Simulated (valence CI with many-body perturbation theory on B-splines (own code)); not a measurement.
**Energy levels of Ds CVI**

Calculated by valence CI with perturbative core correlation (CI+MBPT): three valence electrons over a frozen Dirac-Fock core [He], radial functions for each j: 11 s, 11 p, 10 d, 8 f, 5 g, 2 h, with the one-electron correlation potential Σ1, the two-electron term Σ2, the three-electron term Σ3, Breit, model QED; selected CI, second order for the rest, scaled by the run's own slope (own B-spline code, finite nucleus).

The last digits are not significant, and no measured levels were compared; by estimate large intervals hold to a few tenths of a per cent, small ones and those within an open d or f shell to about a per cent.

Levels 136 to 180 of 205, with energies above the lowest level, (2s^2 2p1/2) J=1/2. "Leading %" is the weight of the configuration and term that name the level; weights of strongly mixed levels are sums over their largest components and can fall short. In the jj column 3d3/2^4 stands for four electrons in 3d with j = 3/2. Lifetimes count E1, E2, E3, M1 and M2 decay at the calculated energies, and are blank where another channel may lead or the interval is too uncertain; long ones can be off by a factor of two.

| No. | Configuration | Term | J | E (eV) | Leading % | g | Lifetime | Leading jj |
| --- | --- | --- | --- | --- | --- | --- | --- | --- |
| 136 | 2s 2p 3d | 4F° | 9/2 | 44004 | 100 | 1.271 | 91.6 fs | 2s 2p3/2 3d5/2 (100 %) |
| 137 | 2s 2p 3d | 2D° | 5/2 | 44046 | 41 | 1.271 | 135 as | 2s 2p3/2 3d5/2 (100 %) |
| 138 | 2s 2p 3d | 4D° | 7/2 | 44050 | 57 | 1.255 | 90.6 as | 2s 2p3/2 3d5/2 (100 %) |
| 139 | 2s 2p 3d | 2D° | 3/2 | 44068 | 39 | 1.160 | 139 as | 2s 2p3/2 3d5/2 (100 %) |
| 140 | 2s 2p 3d | 2P° | 1/2 | 44100 | 81 | 0.836 | 111 as | 2s 2p3/2 3d5/2 (100 %) |
| 141 | 2s 2p 3d | 2F° | 7/2 | 44188 | 72 | 1.147 | 299 as | 2s 2p3/2 3d5/2 (99 %) |
| 142 | 2s2 5p | 2P° | 3/2 | 44213 | 51 | 1.278 | 218 as | 2s^2 5p3/2 (51 %) |
| 143 | 2s 2p 3d | 2D° | 5/2 | 44214 | 62 | 1.130 | 79.5 as | 2s 2p3/2 3d5/2 (100 %) |
| 144 | 2s2 5p | 2P° | 3/2 | 44229 | 47 | 1.276 | 219 as | 2s 2p3/2 3d5/2 (52 %) |
| 145 | 2s2 5d | 2D | 3/2 | 44237 | 98 | 0.786 | 424 as | 2s^2 5d3/2 (98 %) |
| 146 | 2s2 5d | 2D | 5/2 | 44378 | 98 | 1.188 | 528 as | 2s^2 5d5/2 (98 %) |
| 147 | 2s2 5f | 2F° | 5/2 | 44386 | 98 | 0.844 | 893 as | 2s^2 5f5/2 (98 %) |
| 148 | 2p2 5s | 4P | 1/2 | 44418 | 44 | 1.981 | 1.23 fs | 2p1/2^2 5s (98 %) |
| 149 | 2p2 5p | 2P° | 1/2 | 44439 | 48 | 0.647 | 576 as | 2p1/2^2 5p1/2 (98 %) |
| 150 | 2s2 5g | 2G | 7/2 | 44451 | 98 | 0.876 | 1.75 fs | 2s^2 5g7/2 (98 %) |
| 151 | 2s2 5f | 2F° | 7/2 | 44452 | 98 | 1.131 | 933 as | 2s^2 5f7/2 (98 %) |
| 152 | 2p2 3d | 4D | 7/2 | 44477 | 48 | 1.270 | 1.05 fs | 2p1/2 2p3/2 3d5/2 (100 %) |
| 153 | 2p2 3d | 2G | 9/2 | 44485 | 66 | 1.123 | 1.13 fs | 2p1/2 2p3/2 3d5/2 (100 %) |
| 154 | 2s2 5g | 2G | 9/2 | 44489 | 98 | 1.099 | 1.81 fs | 2s^2 5g9/2 (98 %) |
| 155 | 2p2 3d | 2P | 3/2 | 44501 | 45 | 1.308 | 156 as | 2p1/2 2p3/2 3d5/2 (94 %) |
| 156 | 2p2 3d | 2F | 5/2 | 44503 | 41 | 1.056 | 144 as | 2p1/2 2p3/2 3d5/2 (99 %) |
| 157 | 2s 2p 5p | 4P | 3/2 | 44518 | 26 | 1.320 | 1.17 fs | 2s 2p1/2 5p3/2 (93 %) |
| 158 | 2p2 3d | 4P | 5/2 | 44523 | 43 | 1.273 | 73.4 as | 2p1/2 2p3/2 3d5/2 (100 %) |
| 159 | 2p2 3d | 2F | 7/2 | 44527 | 72 | 1.093 | 72.7 as | 2p1/2 2p3/2 3d5/2 (100 %) |
| 160 | 2s 2p 5d | 4F° | 3/2 | 44531 | 54 | 0.718 | 741 as | 2s 2p1/2 5d3/2 (100 %) |
| 161 | 2p2 3d | 2D | 3/2 | 44549 | 33 | 1.073 | 149 as | 2p1/2 2p3/2 3d5/2 (66 %) |
| 162 | 2p2 3d | 2P | 1/2 | 44550 | 30 | 1.336 | 167 as | 2p1/2 2p3/2 3d5/2 (56 %) |
| 163 | 2s 2p 5p | 2D | 5/2 | 44557 | 43 | 1.272 | 4.43 fs | 2s 2p1/2 5p3/2 (99 %) |
| 164 | 2s 2p 5p | 2D | 3/2 | 44562 | 24 | 1.126 | 292 as | 2s 2p1/2 5p3/2 (68 %) |
| 165 | 2s 2p 5p | 2P | 1/2 | 44565 | 19 | 1.350 | 217 as | 2s 2p1/2 5p3/2 (56 %) |
| 166 | 2s 2p 5d | 2F° | 5/2 | 44569 | 40 | 0.955 | 1.37 fs | 2s 2p1/2 5d3/2 (100 %) |
| 167 | 2s 2p 5d | 2D° | 3/2 | 44572 | 29 | 0.969 | 431 as | 2s 2p1/2 5d3/2 (100 %) |
| 168 | 2s 2p 5d | 4D° | 1/2 | 44573 | 50 | 0.508 | 360 as | 2s 2p1/2 5d3/2 (100 %) |
| 169 | 2s 2p 5d | 4D° | 5/2 | 44674 | 27 | 1.211 | 519 as | 2s 2p1/2 5d5/2 (100 %) |
| 170 | 2s 2p 5f | 4G | 5/2 | 44680 | 43 | 0.842 | 942 as | 2s 2p1/2 5f5/2 (100 %) |
| 171 | 2s 2p 5d | 2F° | 7/2 | 44712 | 44 | 1.193 | 515 as | 2s 2p1/2 5d5/2 (100 %) |
| 172 | 2s 2p 5d | 2F° | 5/2 | 44714 | 33 | 1.164 | 520 as | 2s 2p1/2 5d5/2 (100 %) |
| 173 | 2s 2p 5d | 2P° | 3/2 | 44714 | 40 | 1.178 | 527 as | 2s 2p1/2 5d5/2 (100 %) |
| 174 | 2s 2p 5f | 2G | 7/2 | 44718 | 41 | 0.948 | 951 as | 2s 2p1/2 5f5/2 (100 %) |
| 175 | 2s 2p 5f | 2F | 5/2 | 44719 | 31 | 0.888 | 946 as | 2s 2p1/2 5f5/2 (100 %) |
| 176 | 2s 2p 5f | 4F | 3/2 | 44720 | 45 | 0.700 | 947 as | 2s 2p1/2 5f5/2 (100 %) |
| 177 | 2s 2p 5g | 4H° | 7/2 | 44745 | 41 | 0.876 | 1.75 fs | 2s 2p1/2 5g7/2 (100 %) |
| 178 | 2s 2p 5f | 4F | 7/2 | 44745 | 25 | 1.136 | 976 as | 2s 2p1/2 5f7/2 (100 %) |
| 179 | 2s 2p 5g | 4F° | 9/2 | 44782 | 26 | 1.099 | 1.81 fs | 2s 2p1/2 5g9/2 (100 %) |
| 180 | 2s 2p 5f | 2G | 9/2 | 44783 | 44 | 1.147 | 985 as | 2s 2p1/2 5f7/2 (100 %) |

Where two levels of one J and parity lie close, their mixing, g and order are uncertain.

The calculation behind this took 1.8 min of wall time on one thread of Arm Neoverse V1. The host was shared with other jobs.
